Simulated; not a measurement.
Consider the cleavage of the B–Si bond: `B[SiH](C)CF` + `Cl[SiH2][SeH]` → `B[Se][SiH2]Cl` + `C[SiH2]CF`.

Calculated with an electronic-structure code (gas phase, PBE0-D4/def2-TZVP geometries, no zero-point term in ΔE). CCSD(T)/CBS is the MP2 limit (def2-TZVPP, def2-QZVPP) plus CCSD(T) − MP2 in def2-TZVPP, frozen cores. Functionals use def2-TZVPP. B3LYP here is the variant with VWN-RPA as its local correlation; programs differ in this. For Se outer-core shells are correlated without core-valence functions, which leaves a few kJ/mol of doubt a bond. Scalar relativity is left out up to krypton. Each species was taken in one conformer, which may not be the lowest.

Question: Is it downhill or uphill in electronic energy at CCSD(T)/CBS, and by how much? (Estimate.)

Answer: The calculation gave: Downhill: ΔE = -118.6 kJ/mol.

Question: What do these levels give: PBE0-D4, B3LYP-D4, B2PLYP, SCS-MP2/def2-TZVPP, CCSD/def2-TZVPP, MP2/def2-QZVPP? (Best estimate.)

Answer: the program gave: PBE0-D4 -115.1, B3LYP-D4 -115.6, B2PLYP -119.3, SCS-MP2/def2-TZVPP -121.9, CCSD/def2-TZVPP -114.7, MP2/def2-QZVPP -127.6 kJ/mol.

Largest T1 diagnostic among the species: 0.012.

In def2-TZVPP, CCSD(T) changes the Hartree–Fock value by −9.5 kJ/mol (the triples alone add −3.5 kJ/mol) and MP2 changes it by −18.9 kJ/mol.

Wall times of runs on species here (6 to 13 atoms): PBE0-D4/def2-TZVPP single point (4 runs), 2.4 to 3.8 s each; PBE0-D4/def2-TZVP vibrational analysis (3 runs), 80 s to 3.7 min each. They ran on 2 to 4 threads of Arm Neoverse V1 (where recorded). Some hosts were shared, so the times are rough. The program was a development build.
